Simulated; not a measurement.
Charge is removed step by step from the 6d up level of Pa, starting from [Rn] 5f2 6d(up 1, down 0) 7s2. Method: scalar-relativistic Kohn-Sham, BLYP, spin-polarised, spherical densities, point nucleus; open shells are filled with parallel spins first (spin-orbit coupling, left out, can overturn this in heavy ions); computed with a radial shooting solver on a logarithmic mesh with Libxc functionals.

| removed (e) | E - E(0) (eV) | eigenvalue (eV) | E minus straight line (eV) |
|---|---|---|---|
| 0 | 0.000 | -2.441 | 0.000 |
| 0.125 | 0.349 | -3.143 | -0.331 |
| 0.25 | 0.786 | -3.868 | -0.573 |
| 0.375 | 1.316 | -4.616 | -0.722 |
| 0.5 | 1.941 | -5.385 | -0.777 |
| 0.625 | 2.663 | -6.173 | -0.734 |
| 0.75 | 3.485 | -6.980 | -0.592 |
| 0.875 | 4.408 | -7.804 | -0.348 |
| 1 | 5.436 | -8.644 | 0.000 |

Removing the whole electron costs 5.436 eV by Delta-SCF, against 2.441 eV from minus the eigenvalue at the starting occupation. Slater's transition state (half an electron removed) gives 5.385 eV. Integrating minus the eigenvalue over the occupation (Janak's theorem) gives 5.437 eV. In this scalar-relativistic scheme the density is built from large components alone, so the theorem holds only approximately. The mean slope of the eigenvalue, de/dn, is 6.20 eV per electron. Ionisation energy of Pa in the NIST Atomic Spectra Database: 5.9 eV (semi-empirical).

Timing: 9 timed runs behind this took 0.34 to 0.37 s of wall time each (median 0.36 s), on one thread (processor not recorded).
